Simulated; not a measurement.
Reactions of BFH6SiSn, SMILES `F[BH][SnH2][SiH3]`.

Program: an electronic-structure code. Geometries: PBE0-D4/def2-TZVP. ΔE: electronic, gas phase. CCSD(T)/CBS is the MP2 limit (def2-TZVPP, def2-QZVPP) plus CCSD(T) − MP2 in def2-TZVPP, frozen cores. This one scheme is used for every species. def2 core potentials past Kr. For Ge, Sn outer-core shells are correlated without core-valence functions, which leaves a few kJ/mol of doubt a bond. Scalar relativity is left out up to krypton. Each species was taken in one conformer, which may not be the lowest. Close contacts that the SMILES don't draw, and that count in the energies: Cl···B 2.32 Å in `CB([SiH3])CCl`.

Order these by ΔE at CCSD(T)/CBS, lowest first. (An estimate is asked.)
A. `F[BH][SnH2][SiH3]` + `BB(C)CCl` → `CB([SiH3])CCl` + `[BH2][SnH2][BH]F`
B. `F[BH][SnH2][SiH3]` + `N[SiH]([SiH3])CCl` → `N[SiH]([SiH3])BF` + `[SiH3][SnH2][CH2]Cl`
C. `F[BH][SnH2][SiH3]` + `[SiH3]N[SiH3]` → `FBN([SiH3])[SiH3]` + `[SiH3][SnH3]`
D. `F[BH][SnH2][SiH3]` + `[NH2][GeH2][OH]` → `[NH2][GeH2][O]BF` + `[SiH3][SnH3]`
E. `F[BH][SnH2][SiH3]` + `CCC=C(C)C` → `C[CH2][SnH2][SiH3]` + `CC(C)=CBF`
F. `F[BH][SnH2][SiH3]` + `F[SiH2]CS` → `[BH2][SnH2][SiH3]` + `F[SiH2]C(F)S`
G. `F[BH][SnH2][SiH3]` + `O[SiH2]S` → `O[SiH2]SBF` + `[SiH3][SnH3]`

D (-42.6 kcal/mol), C (-33.1 kcal/mol), G (-21.2 kcal/mol), E (-14.3 kcal/mol), B (+7.9 kcal/mol), A (+10.8 kcal/mol), F (+56.9 kcal/mol).

Largest T1 diagnostic: 0.015, for `[BH2][SnH2][BH]F`.

Wall-clock times of runs on species here (7 to 18 atoms): PBE0-D4/def2-TZVPP single point (20 runs), 1.6 to 7 s each on 2 to 4 threads, plus one NVIDIA H100 GPU for 2 of the runs; PBE0-D4/def2-TZVP vibrational analysis (11 runs), 89 s to 3.1 min each on 2 to 4 threads. They ran on various AMD EPYC, Arm Neoverse and Intel Xeon processors (where recorded). Some hosts and some GPUs were shared, and the program was a development build.
